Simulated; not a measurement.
Reactions of `FCS[SiH3]`.

Calculated with an electronic-structure code (gas phase, PBE0-D4/def2-TZVP geometries, no zero-point term in ΔE). CCSD(T)/CBS adds triple-zeta CCSD(T) − MP2 to the extrapolated MP2 energy (def2 sets, frozen cores). This one scheme is used for every species, atoms too. DFT in def2-TZVPP. B3LYP here is the variant with VWN-RPA as its local correlation; programs differ in this. No spin–orbit coupling; open shells (•) take unrestricted orbitals. Spin–orbit coupling would lower the free atoms: a little for C, F, S, Si. Each species was taken in one conformer, which may not be the lowest.

```
                                               reaction  B3LYP-D4 (kJ/mol)  ωB97X-V (kJ/mol)  B2PLYP (kJ/mol)  HF/CBS(def2) (kJ/mol)
`FCS[SiH3]` + `C[SiH](N)O` → `C[SiH](N)O[SiH3]` + `FCS`                -58               -54              -58                    -77
                      `FCS[SiH3]` → `[CH]F` + `[SiH3]S`                356               360              353                    302
              `FCS[SiH3]` + CH₃NH₂ → `CNCF` + `[SiH3]S`                -29               -32              -31                    -37
 `FCS[SiH3]` + `CO[SiH2]C` → `CO[SiH](C)[SiH3]` + `FCS`                 54                54               58                     66
                             `FCS[SiH3]` → `C[SiH](F)S`               -282              -281             -289                   -292
                `FCS[SiH3]` → C• + F• + 5 H• + S• + Si•               2940              2969             2904                   2148
                    `FCS[SiH3]` + H₂ → `CS[SiH3]` + H–F                -96               -96             -102                   -109
```

Task: Give the CCSD(T)/CBS values in the same order. (Estimate.)

Result: the program gave: -54, 354, -28, 57, -294, 2950, -110 kJ/mol.

Largest T1 diagnostic: 0.018, for `[CH]F`.

Wall times of runs on species here (2 to 15 atoms): PBE0-D4/def2-TZVPP single point (14 runs), 0.05 to 6.5 s each on 2 to 4 threads, plus one NVIDIA H100 GPU for 2 of the runs; PBE0-D4/def2-TZVP vibrational analysis (12 runs), 0.15 s to 2.5 min each on 2 to 4 threads. They ran on various AMD EPYC and Arm Neoverse processors (where recorded). Some hosts and some GPUs were shared with other jobs. The program was a development build.
